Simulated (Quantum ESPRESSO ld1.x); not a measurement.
Rn, 86 electrons, occupied as [Rn].

Method: scalar-relativistic Kohn-Sham, PW91, spin-unpolarised, spherical densities, point nucleus; computed with ld1.x of Quantum ESPRESSO 7.5.

Energy parts (hartree):
total: -23558.643
kinetic: 27038.695
electron-nucleus: -59128.445
Hartree: 8952.707
exchange-correlation: -421.600

Orbitals (lengths in bohr, moments of r in powers of bohr; r(max) is where P^2 peaks; r(90%) holds 90 % of the orbital's charge):
orbital  occ.  eigenvalue (hartree)      <r^2>       <r^4>    r(max)  r(90%)
1s          2              -3625.70  0.0003147   2.775e-07  0.009115  0.0277
2s          2              -660.221   0.004746  0.00003925   0.05338  0.0985
2p          6              -559.591   0.004118  0.00003375   0.04490  0.0947
3s          2              -161.918    0.03045    0.001397    0.1507   0.239
3p          6              -133.478    0.03196    0.001598    0.1519   0.248
3d         10              -106.295    0.02651    0.001228    0.1239   0.233
4s          2              -38.5999     0.1434     0.02951    0.3373   0.510
4p          6              -29.2927     0.1654     0.04011    0.3577   0.552
4d         10              -19.0882     0.1832     0.05226    0.3621   0.592
4f         14              -7.96613     0.1963     0.07190    0.3207   0.639
5s          2              -7.41372     0.6606      0.6191    0.7194    1.09
5p          6              -4.69786     0.8520       1.057    0.8006    1.25
5d         10              -1.70186      1.328       2.815    0.9349    1.59
6s          2              -0.80683      3.904       22.96     1.645    2.69
6p          6              -0.28539      7.055       82.91     2.063    3.70

The highest occupied level is 6p at -7.766 eV. The density falls to 0.001 e/bohr^3 at r = 4.56 bohr. Summed over all electrons, <r^2> = 76.26 bohr^2, which gives a Langevin (diamagnetic) susceptibility term of -60.4 x 10^-6 cm^3/mol. For comparison, the ionisation energy in NIST's Atomic Spectra Database is 10.749 eV (measured). In exact Kohn-Sham theory the highest level is minus the ionisation energy, but local and semilocal functionals leave it too shallow, through self-interaction and a potential that decays too fast; potentials with the right tail come closer.

Beside tabulated values, note that scalar-relativistic runs lack spin-orbit coupling.

Timing: the run behind this took 0.76 s (wall time) on one thread (processor not recorded).
